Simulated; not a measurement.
Reactions of ClH₅InNSi (`N[SiH](Cl)[InH2]`).

Program: an electronic-structure code. Geometries: PBE0-D4/def2-TZVP. ΔE: electronic, gas phase. CCSD(T)/CBS is the MP2 limit (def2-TZVPP, def2-QZVPP) plus CCSD(T) − MP2 in def2-TZVPP, frozen cores. This one scheme is used for every species, atoms too. For atomizations the MP2-based limit and the directly extrapolated one differ by several kJ/mol either way, and by 10 to 25 for some Ge, Se and Sn compounds, so smaller differences from it don't rank the levels. Functionals use def2-TZVPP. No spin–orbit coupling; open shells (•) take unrestricted orbitals. Spin–orbit coupling would lower the free atoms: a little for Cl, Si; strongly for In. def2 core potentials past Kr. For In outer-core shells are correlated without core-valence functions, so the limit isn't a true one: a few kJ/mol of doubt a bond, and 10 to 20 or more in all where bonds break to atoms. Each species was taken in one conformer, which may not be the lowest.

| reaction | HF/CBS(def2) (kcal/mol) | r2SCAN-D4 (kcal/mol) | CCSD(T)/CBS(def2) (kcal/mol) |
| --- | --- | --- | --- |
| `N[SiH](Cl)[InH2]` + `N[SiH](N)F` → `N[Si@H](F)N[Si@@H](N)Cl` + `[InH3]` | -15.5 | -11.9 | -11.5 |
| `N[SiH](Cl)[InH2]` → `[Cl][InH2]` + `N[SiH]` | 30.9 | 40.5 | 37.5 |
| `N[SiH](Cl)[InH2]` + `BBCCCl` → `BB[CH2][InH2]` + `N[SiH](Cl)CCl` | 0.0 | -9.5 | -11.4 |
| `N[SiH](Cl)[InH2]` + HCl → `N[SiH](Cl)Cl` + `[InH3]` | -22.8 | -19.1 | -17.7 |
| `N[SiH](Cl)[InH2]` + CH₃SH → `CS[SiH](N)Cl` + `[InH3]` | -10.0 | -10.4 | -9.3 |
| `N[SiH](Cl)[InH2]` → Cl• + 5 H• + In• + N• + Si• | 427.3 | 604.2 | 607.6 |
| `N[SiH](Cl)[InH2]` + `N[SiH2]O[SiH3]` → `[SiH3][O][InH2]` + `N[SiH2][SiH](N)Cl` | 26.4 | 21.3 | 21.3 |
| `N[SiH](Cl)[InH2]` + `C=N` → `C=N[SiH](N)Cl` + `[InH3]` | -10.5 | -6.8 | -5.7 |

Largest T1 diagnostic: 0.015, for `[SiH3][O][InH2]`.

Wall times of runs on species here (2 to 14 atoms): PBE0-D4/def2-TZVPP single point (18 runs), 0.2 to 8.1 s each on 2 to 4 threads, plus one NVIDIA H100 GPU for one of the runs; PBE0-D4/def2-TZVP vibrational analysis (16 runs), 1.5 s to 2.7 min each on 2 to 4 threads. They ran on various AMD EPYC, Arm Neoverse and Intel Xeon processors (where recorded). Some hosts and some GPUs were shared, and the program was a development build.
